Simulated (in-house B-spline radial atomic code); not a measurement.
What moves the levels of neutral tennessine ([Rn] 5f14 6d10 7s2 7p5)? Level of theory: Dirac-Hartree-Fock, average of configuration, Fermi nucleus of rms radius 6.1289 fm; calculated with an all-electron radial atomic-structure program (B-spline basis).

Baseline run (computed): total energy -53492.2786 hartree, 1s1/2 at -7987.855 hartree, 7p3/2 at -7.5073 eV with <r> = 3.137 bohr.

Scaling the speed of light c (a factor of 100 is close to the non-relativistic limit):

```json
{"c/c0": "0.95", "ΔE (hartree)": "-1619.5", "7p3/2 level (eV)": "-7.1957", "7p3/2 <r> (bohr)": "3.192"}
{"c/c0": "0.98", "ΔE (hartree)": "-584.58", "7p3/2 level (eV)": "-7.38837", "7p3/2 <r> (bohr)": "3.157"}
{"c/c0": "1.02", "ΔE (hartree)": "517.41", "7p3/2 level (eV)": "-7.61827", "7p3/2 <r> (bohr)": "3.121"}
{"c/c0": "1.2", "ΔE (hartree)": "3413.6", "7p3/2 level (eV)": "-8.32245", "7p3/2 <r> (bohr)": "3.043"}
{"c/c0": "100", "ΔE (hartree)": "8095", "7p3/2 level (eV)": "-9.57401", "7p3/2 <r> (bohr)": "2.982"}
```

Changing the nucleus:

```
                                          nucleus  ΔE (eV)
         Gaussian nucleus of rms radius 6.1289 fm    -90.8
uniform spherical nucleus of rms radius 6.1289 fm     16.1
           Gaussian nucleus of rms radius 0.01 fm    -8450
            Fermi nucleus of rms radius 6.0063 fm     -170
            Fermi nucleus of rms radius 6.2515 fm      170
```

A larger nucleus binds the electrons less, roughly as the density at the nucleus times the change of the nuclear <r²>. At equal rms radius the shape enters only through higher moments. A radius of 0.01 fm is nearly a point.

Task: The nuclear charge is raised by 0.1. What does the Hellmann-Feynman theorem predict for the energy, and what is found?

Result: dE/dZ ≈ -Σ<1/r>, which is -1301.38 at the start and -1304.19 at the end; their mean times 0.1 is -130.28 hartree, and the two runs differ by -130.13 hartree. The gap comes from the finite nucleus, inside which the potential is weaker than 1/r.

Cost: 12 timed runs behind this needed 1.4 to 4.1 s of wall time each (median 2.2 s), on one thread (processor not recorded).
